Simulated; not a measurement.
Isomer energy: PBE against PBE0 for 18 period-3 main-group species (kcal/mol; each level at its own relaxed geometries; where no basis is named, def2-TZVP; DFT functionals carry a dispersion term only where D3 is named).

| species | quantity | PBE |
|---|---|---|
| F2H2OSi2, singlet | bonds 2 F–Si, 1 H–O, 1 H–Si, 1 O–Si, 1 Si–Si (C1) above F[Si]1(F)O[SiH2]1 (Cs) | 23.0 |
| H4SSi2, singlet | bonds 1 H–S, 3 H–Si, 1 Si–Si, 1 S–Si (C1) above [SiH2]1[SiH2]S1 (C2v) | 27.7 |
| H4OSi3, singlet | [SiH3][Si]1=[SiH]O1 (C1) above bonds 4 H–Si, 2 O–Si, 2 Si–Si (C1) | 22.5 |
| Cl2H6Si3, singlet | [SiH3][Si@H](Cl)[SiH2]Cl (C1) above [SiH3][SiH2][SiH](Cl)Cl (C1) | 2.8 |
| FH5O2Si2 (SMILES O[SiH2][Si@H](O)F), singlet | O[SiH](O)[SiH2]F (C1) above O[SiH2][Si@H](O)F (C1) | 0.1 |
| H4Si4, singlet | [SiH2]=[Si]1[SiH]=[SiH]1 (Cs) above [SiH3][Si]1=[Si]=[SiH]1 (Cs) | 20.4 |
| H2OSi3, singlet | O=[si]1[siH][siH]1 (C2v) above O1[Si]2=[SiH][Si@@H]12 (C1) | 20.4 |
| H6O3Si3, singlet | O[SiH2][Si@@]1(O)O[SiH2]1 (C1) above O[SiH2][SiH]1O[SiH2]O1 (C1) | 36.9 |
| H9NSi3 (SMILES N[SiH2][SiH2][SiH3]), singlet | bonds 2 H–N, 7 H–Si, 2 N–Si, 1 Si–Si (C1) above N[SiH2][SiH2][SiH3] (C1) | 33.4 |
| FH3O2Si2, singlet | O=[Si](F)[SiH2]O (Cs) above F[SiH]1O[SiH2]O1 (Cs) | 60.5 |
| ClH3O2Si2, singlet | O[Si@@]1(Cl)O[SiH2]1 (C1) above bonds 1 Cl–Si, 1 H–O, 2 H–Si, 3 O–Si (C1) | 2.1 |
| H8OSi3 (SMILES O[SiH2][SiH2][SiH3]), singlet | bonds 2 H–O, 6 H–Si, 1 O–Si, 2 Si–Si (C1) above O[SiH2][SiH2][SiH3] (C1) | 48.6 |
| F3H3Si3, singlet | F[Si](=[SiH2])[SiH](F)F (C1) above F[Si@H]1[SiH2][Si]1(F)F (C1) | 9.0 |
| Al2H2O2, singlet | [OH][AlH][O][Al] (Cs) above [O]1[AlH][O][AlH]1 (D2h) | 6.0 |
| Cl2H2OSi2, singlet | Cl[Si]1(Cl)O[SiH2]1 (Cs) above Cl[Si@@H]1O[Si@@H]1Cl (Cs) | 1.4 |
| FHOSi2, singlet | bonds 1 F–Si, 1 H–O, 1 O–Si, 1 Si–Si (C1) above bonds 1 F–Si, 1 H–Si, 2 O–Si (C1) | 38.9 |
| FH3Si3, singlet | F[Si@H]1[Si][SiH2]1 (C1) above F[SiH]1[SiH]=[SiH]1 (Cs) | 0.0 |
| H6S2Si2 (SMILES [SiH3][SiH](S)S), singlet | S[SiH2][SiH2]S (C1) above [SiH3][SiH](S)S (Cs) | 1.3 |

### Question
In which direction, and by how much, should these PBE values differ from PBE0?

### Answer
Over these rows PBE lies above PBE0 in 4 and below it in 14. Mean signed difference -1.92 kcal/mol (median -1.62), mean absolute 2.00 kcal/mol. Range: -8.0 (FH3O2Si2, singlet) to +0.3 (H6S2Si2 (SMILES [SiH3][SiH](S)S), singlet); nearest: Cl2H6Si3, singlet; FH5O2Si2 (SMILES O[SiH2][Si@H](O)F), singlet; Cl2H2OSi2, singlet.

```
species                                                                                                                quantity   PBE  PBE0  PBE − PBE0
--------------------------------------------  ---------------------------------------------------------------------------------  ----  ----  ----------
F2H2OSi2, singlet                                bonds 2 F–Si, 1 H–O, 1 H–Si, 1 O–Si, 1 Si–Si (C1) above F[Si]1(F)O[SiH2]1 (Cs)  23.0  25.3        -2.3
H4SSi2, singlet                                           bonds 1 H–S, 3 H–Si, 1 Si–Si, 1 S–Si (C1) above [SiH2]1[SiH2]S1 (C2v)  27.7  30.5        -2.9
H4OSi3, singlet                                               [SiH3][Si]1=[SiH]O1 (C1) above bonds 4 H–Si, 2 O–Si, 2 Si–Si (C1)  22.5  24.7        -2.1
Cl2H6Si3, singlet                                              [SiH3][Si@H](Cl)[SiH2]Cl (C1) above [SiH3][SiH2][SiH](Cl)Cl (C1)   2.8   2.7        +0.1
FH5O2Si2 (SMILES O[SiH2][Si@H](O)F), singlet                                 O[SiH](O)[SiH2]F (C1) above O[SiH2][Si@H](O)F (C1)   0.1   0.2        -0.1
H4Si4, singlet                                                 [SiH2]=[Si]1[SiH]=[SiH]1 (Cs) above [SiH3][Si]1=[Si]=[SiH]1 (Cs)  20.4  23.3        -2.9
H2OSi3, singlet                                                      O=[si]1[siH][siH]1 (C2v) above O1[Si]2=[SiH][Si@@H]12 (C1)  20.4  21.8        -1.4
H6O3Si3, singlet                                               O[SiH2][Si@@]1(O)O[SiH2]1 (C1) above O[SiH2][SiH]1O[SiH2]O1 (C1)  36.9  41.1        -4.3
H9NSi3 (SMILES N[SiH2][SiH2][SiH3]), singlet           bonds 2 H–N, 7 H–Si, 2 N–Si, 1 Si–Si (C1) above N[SiH2][SiH2][SiH3] (C1)  33.4  36.2        -2.8
FH3O2Si2, singlet                                                             O=[Si](F)[SiH2]O (Cs) above F[SiH]1O[SiH2]O1 (Cs)  60.5  68.5        -8.0
ClH3O2Si2, singlet                                    O[Si@@]1(Cl)O[SiH2]1 (C1) above bonds 1 Cl–Si, 1 H–O, 2 H–Si, 3 O–Si (C1)   2.1   3.4        -1.3
H8OSi3 (SMILES O[SiH2][SiH2][SiH3]), singlet           bonds 2 H–O, 6 H–Si, 1 O–Si, 2 Si–Si (C1) above O[SiH2][SiH2][SiH3] (C1)  48.6  52.0        -3.4
F3H3Si3, singlet                                                F[Si](=[SiH2])[SiH](F)F (C1) above F[Si@H]1[SiH2][Si]1(F)F (C1)   9.0  10.5        -1.4
Al2H2O2, singlet                                                           [OH][AlH][O][Al] (Cs) above [O]1[AlH][O][AlH]1 (D2h)   6.0   5.8        +0.2
Cl2H2OSi2, singlet                                                    Cl[Si]1(Cl)O[SiH2]1 (Cs) above Cl[Si@@H]1O[Si@@H]1Cl (Cs)   1.4   1.3        +0.1
FHOSi2, singlet                               bonds 1 F–Si, 1 H–O, 1 O–Si, 1 Si–Si (C1) above bonds 1 F–Si, 1 H–Si, 2 O–Si (C1)  38.9  39.3        -0.4
FH3Si3, singlet                                                         F[Si@H]1[Si][SiH2]1 (C1) above F[SiH]1[SiH]=[SiH]1 (Cs)   0.0   1.8        -1.8
H6S2Si2 (SMILES [SiH3][SiH](S)S), singlet                                        S[SiH2][SiH2]S (C1) above [SiH3][SiH](S)S (Cs)   1.3   1.1        +0.3
```

Energies are electronic, between relaxed structures, without zero-point terms. PBE0 is itself an approximate functional, so these are differences between two approximations. How the rows were picked: each rests on the lowest structure that PBE0 found for a species, and only if it has the bonds drawn (isomer and cluster sets apart). 80 such values of this class stand on points that pass the checks (modes over 15 cm⁻¹, clear bonding, no singlet with degenerate open orbitals and, where defined, T1 under 0.022 for singlets or 0.03 for open shells and <S²> within 0.1 of the pure value); species with a large T1 in CCSD(T) are not taken. For 58 of them PBE reaches like points (same bonds, angles within 12°, torsions within 30°, angle sums at three-coordinate atoms within 8°) that pass too; the other 22 are left out, so the spread may be understated. These 18, one a species, are a random draw from those not tabulated elsewhere. Differences are taken before rounding.
